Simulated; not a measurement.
The numbers below are computed, except where a source is named.
Species: Lv I. Configuration: [Rn] 5f14 6d10 7s2 7p3.75 7d0.25 (fractional occupations, a model configuration).

Code: a radial shooting solver on a logarithmic mesh with Libxc functionals. Model: Dirac Kohn-Sham, PBE, spin-unpolarised, spherical densities, point nucleus; open shells fill j = l - 1/2 first.

Energy parts (eV):
total: -1429021.35
kinetic: 2220516.77
electron-nucleus: -4128565.46
Hartree: 499782.93
exchange-correlation: -20755.58

Orbitals (lengths in bohr, moments of r in powers of bohr; <r^-3> diverges for s and p1/2):
[
 {"orbital": "1s1/2", "occ.": "2", "eigenvalue (eV)": "-213584.2", "<r^4>": "4.739e-08", "<r^-3>": "-", "small-component weight": "2.31e-01"},
 {"orbital": "2s1/2", "occ.": "2", "eigenvalue (eV)": "-44242.37", "<r^4>": "5.529e-06", "<r^-3>": "-", "small-component weight": "5.75e-02"},
 {"orbital": "2p1/2", "occ.": "2", "eigenvalue (eV)": "-42837.92", "<r^4>": "2.864e-06", "<r^-3>": "-", "small-component weight": "5.76e-02"},
 {"orbital": "2p3/2", "occ.": "4", "eigenvalue (eV)": "-29387.40", "<r^4>": "9.991e-06", "<r^-3>": "85050", "small-component weight": "4.19e-02"},
 {"orbital": "3s1/2", "occ.": "2", "eigenvalue (eV)": "-11946.70", "<r^4>": "0.0002034", "<r^-3>": "-", "small-component weight": "2.02e-02"},
 {"orbital": "3p1/2", "occ.": "2", "eigenvalue (eV)": "-11339.93", "<r^4>": "0.0001647", "<r^-3>": "-", "small-component weight": "2.01e-02"},
 {"orbital": "3p3/2", "occ.": "4", "eigenvalue (eV)": "-8061.833", "<r^4>": "0.0004042", "<r^-3>": "23540", "small-component weight": "1.54e-02"},
 {"orbital": "3d3/2", "occ.": "4", "eigenvalue (eV)": "-7252.743", "<r^4>": "0.0002410", "<r^-3>": "4275", "small-component weight": "1.53e-02"},
 {"orbital": "3d5/2", "occ.": "6", "eigenvalue (eV)": "-6726.854", "<r^4>": "0.0002991", "<r^-3>": "2749", "small-component weight": "1.44e-02"},
 {"orbital": "4s1/2", "occ.": "2", "eigenvalue (eV)": "-3480.645", "<r^4>": "0.003822", "<r^-3>": "-", "small-component weight": "7.92e-03"},
 {"orbital": "4p1/2", "occ.": "2", "eigenvalue (eV)": "-3196.629", "<r^4>": "0.003695", "<r^-3>": "-", "small-component weight": "7.79e-03"},
 {"orbital": "4p3/2", "occ.": "4", "eigenvalue (eV)": "-2251.156", "<r^4>": "0.007937", "<r^-3>": "7022", "small-component weight": "5.99e-03"},
 {"orbital": "4d3/2", "occ.": "4", "eigenvalue (eV)": "-1854.266", "<r^4>": "0.007411", "<r^-3>": "1256", "small-component weight": "5.75e-03"},
 {"orbital": "4d5/2", "occ.": "6", "eigenvalue (eV)": "-1709.953", "<r^4>": "0.008823", "<r^-3>": "776.3", "small-component weight": "5.40e-03"},
 {"orbital": "4f5/2", "occ.": "6", "eigenvalue (eV)": "-1190.639", "<r^4>": "0.007007", "<r^-3>": "213.6", "small-component weight": "5.04e-03"},
 {"orbital": "4f7/2", "occ.": "8", "eigenvalue (eV)": "-1147.686", "<r^4>": "0.007595", "<r^-3>": "191.9", "small-component weight": "4.90e-03"},
 {"orbital": "5s1/2", "occ.": "2", "eigenvalue (eV)": "-942.3140", "<r^4>": "0.05399", "<r^-3>": "-", "small-component weight": "3.06e-03"},
 {"orbital": "5p1/2", "occ.": "2", "eigenvalue (eV)": "-816.4499", "<r^4>": "0.05887", "<r^-3>": "-", "small-component weight": "2.93e-03"},
 {"orbital": "5p3/2", "occ.": "4", "eigenvalue (eV)": "-538.7219", "<r^4>": "0.1240", "<r^-3>": "2058", "small-component weight": "2.19e-03"},
 {"orbital": "5d3/2", "occ.": "4", "eigenvalue (eV)": "-368.6500", "<r^4>": "0.1583", "<r^-3>": "337.0", "small-component weight": "1.95e-03"},
 {"orbital": "5d5/2", "occ.": "6", "eigenvalue (eV)": "-330.9251", "<r^4>": "0.1894", "<r^-3>": "203.8", "small-component weight": "1.81e-03"},
 {"orbital": "5f5/2", "occ.": "6", "eigenvalue (eV)": "-127.9114", "<r^4>": "0.3499", "<r^-3>": "43.69", "small-component weight": "1.38e-03"},
 {"orbital": "5f7/2", "occ.": "8", "eigenvalue (eV)": "-119.4017", "<r^4>": "0.3846", "<r^-3>": "38.62", "small-component weight": "1.33e-03"},
 {"orbital": "6s1/2", "occ.": "2", "eigenvalue (eV)": "-191.6906", "<r^4>": "0.8502", "<r^-3>": "-", "small-component weight": "9.74e-04"},
 {"orbital": "6p1/2", "occ.": "2", "eigenvalue (eV)": "-144.7780", "<r^4>": "1.101", "<r^-3>": "-", "small-component weight": "8.67e-04"},
 {"orbital": "6p3/2", "occ.": "4", "eigenvalue (eV)": "-81.3584", "<r^4>": "2.709", "<r^-3>": "440.9", "small-component weight": "5.72e-04"},
 {"orbital": "6d3/2", "occ.": "4", "eigenvalue (eV)": "-29.1135", "<r^4>": "7.100", "<r^-3>": "51.18", "small-component weight": "3.75e-04"},
 {"orbital": "6d5/2", "occ.": "6", "eigenvalue (eV)": "-23.5927", "<r^4>": "9.514", "<r^-3>": "29.08", "small-component weight": "3.28e-04"},
 {"orbital": "7s1/2", "occ.": "2", "eigenvalue (eV)": "-21.8715", "<r^4>": "27.59", "<r^-3>": "-", "small-component weight": "1.85e-04"},
 {"orbital": "7p1/2", "occ.": "2", "eigenvalue (eV)": "-10.9986", "<r^4>": "63.00", "<r^-3>": "-", "small-component weight": "1.25e-04"},
 {"orbital": "7p3/2", "occ.": "1.75", "eigenvalue (eV)": "-4.6062", "<r^4>": "291.6", "<r^-3>": "35.44", "small-component weight": "5.58e-05"},
 {"orbital": "7d3/2", "occ.": "0.25", "eigenvalue (eV)": "-0.2766", "<r^4>": "281500", "<r^-3>": "0.02830", "small-component weight": "6.77e-07"}
]

The highest occupied level is 7d3/2 at -0.277 eV. The density falls to 0.001 e/bohr^3 at r = 4.72 bohr. Summed over all electrons, <r^2> = 199.3 bohr^2, which gives a Langevin (diamagnetic) susceptibility term of -158 x 10^-6 cm^3/mol.

Empty levels of this run are not shown, since the potential may be unsettled where no density lies.

Time and hardware: the run behind this needed 0.68 s on one thread of Arm Neoverse N1. The host was shared, so the time is rough.
